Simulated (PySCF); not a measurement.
The vertical singlet excitations below were computed for one of the candidates. Level of theory: TDDFT CAM-B3LYP/def2-SVPD, vertical, gas phase, core orbitals frozen in the response (PySCF 2.14.0, density-fitted response routines). Geometries: PBE0-D3(BJ)/def2-SVP, one conformer each.

| state | λ (nm) | f |
| --- | --- | --- |
| S1 | 259.5 | 0.139 |
| S2 | 232.3 | 0.0001 |
| S3 | 221.2 | 0.0004 |
| S4 | 214.5 | 0.0027 |
| S5 | 202.6 | 0.023 |
| S6 | 195.2 | 0.0015 |

Question: Which candidate is it?
A. `FC(F)(F)[SiH2]S`
B. `CN(C)[SiH2]O[SiH2]O[SiH3]`
C. `[SiH3]NC1=CSN=C1`

Answer: C. Its S1, at 4.78 eV, is the lowest among the candidates; the nearest of the others has S1 at 6.18 eV. S1 is HOMO→LUMO (96%). Löwdin shares by element: HOMO carbon 30% or more, nitrogen 27% or more, sulfur 19% (atoms not listed hold the other 24%); LUMO carbon 34% or more, nitrogen 24% or more, sulfur 20% (atoms not listed hold the other 22%). At the same level the other candidates give, for their lowest levels:
- `FC(F)(F)[SiH2]S`: 199 nm (f 0.005); 193 nm (f 0.030); 170 nm (f 0.013); 161 nm (f 0.009); 155 nm (f 0.013); T1 5.78 eV; HOMO -9.38, LUMO 0.40 eV
- `CN(C)[SiH2]O[SiH2]O[SiH3]`: 201 nm (f 0.007); 188 nm (f 0.044); 183 nm (f 0.010); 173 nm (f 0.041); 172 nm (f 0.009); T1 6.03 eV; HOMO -8.01, LUMO 0.91 eV

Shape of the structure used: `[SiH3:1][NH:2][c:3]1[cH:4][n:5][s:6][cH:7]1`: Si1–N2–C3–C4 0°.
Triplets come from the Tamm–Dancoff approximation.

Cost: 3 timed runs behind this (TDDFT CAM-B3LYP/def2-SVPD; inputs of 9 to 21 atoms) took 38 s to 5.9 min of wall time each, on one thread of Arm Neoverse N1 or Arm Neoverse V1. The hosts were shared, so the times are rough.
